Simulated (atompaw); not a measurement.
## Before and after: PAW (atompaw) potential for Np

| Quantity | Value |
| --- | --- |
| Element | Np (Z = 93) |
| Generator | atompaw 4.2.0.5 |
| Type | PAW |
| Functional | LDA (PW92) |
| Relativity | scalar-relativistic |
| Frozen core | [Xe] 4f14 5d10 |
| Valence charge | 15 |
| Reference configuration | 5f5 6s2 6p6 6d0 7s2 7p0 |
| Partial waves | 6s (bound): rc 1.75 bohr; 7s (bound): rc 2.05 bohr; 6p (bound): rc 2.90 bohr; 7p (bound, empty): rc 2.40 bohr; 6d (bound, empty): rc 3.00 bohr; 6d channel at 3.4 Ry: rc 3.00 bohr; 5f (bound): rc 3.00 bohr; 5f channel at 0.55 Ry: rc 1.45 bohr |
| Local potential | troulliermartins scheme with l = 4 at 0 Ry, radius 2.95 bohr |
| Core correction | smooth core density matched at 2.35 bohr |
| Augmentation charge | besselshape compensation charge, radius 2.65 bohr; PAW radius 3.00 bohr; waves and projectors: custom rrkj gramschmidtortho |

All-electron outer shells of the reference configuration (LDA (PW92), scalar-relativistic, ld1.x):

| shell | level (eV) | outermost node (bohr) | outermost maximum (bohr) |
| --- | --- | --- | --- |
| 5p | -213.20 | 0.40 | 0.69 |
| 5d | -100.74 | 0.42 | 0.78 |
| 6s | -47.43 | 0.76 | 1.32 |
| 6p | -22.02 | 0.87 | 1.60 |
| 7s | -4.01 | 1.73 | 3.51 |
| 6d | -1.62 | 1.05 | 2.50 |
| 5f | -1.55 | 0.43 | 1.03 |
| 7p | -1.06 | 2.22 | 5.17 |

Change: local potential troulliermartins scheme with l = 4 at 0 Ry, radius 2.20 bohr.

Cutoffs: the cutoffs (Ry, on a coarse ladder) from which the occupation-weighted sum of valence levels, in a spherical-Bessel basis at the reference potential, stays within 10 and 1 mRy of its value at 400 Ry; they do not see the model core or the augmentation charge, which bear on the density cutoff.

Problem. What does the change do?

Solution. The potential gets neither clearly harder nor softer (15 Ry and 25 Ry → 15 Ry and 25 Ry); the range in which the f phases agree widens (upper end 1.6 → at the end of the scan); neither file shows a bound ghost.

| quantity | base | changed |
| --- | --- | --- |
| cutoff, loose | 15 Ry | 15 Ry |
| cutoff, tight | 25 Ry | 25 Ry |
| bound ghosts | none | none |
| s: phases at 3.02 bohr within 0.05 rad from the reference energy up to (Ry; the scan ends near 5) | 3.6 | 3.5 |
| p: phases at 3.02 bohr within 0.05 rad from the reference energy up to (Ry; the scan ends near 5) | 1.2 | 1.8 |
| d: phases at 3.02 bohr within 0.05 rad from the reference energy up to (Ry; the scan ends near 5) | to the end of the scan | to the end of the scan |
| f: phases at 3.02 bohr within 0.05 rad from the reference energy up to (Ry; the scan ends near 5) | 1.6 | to the end of the scan |
| lowest overlap eigenvalue by channel | s 0.24, p 0.31, d 0.84, f 0.14 | s 0.06, p 0.21, d 0.85, f 0.17 |

 The cutoffs see the waves, projectors and local potential, not the compensation charge or the core.

Timing: of two timed runs behind this, the shorter took 23 s of wall time and the longer 26 s, on one thread (processor not recorded).
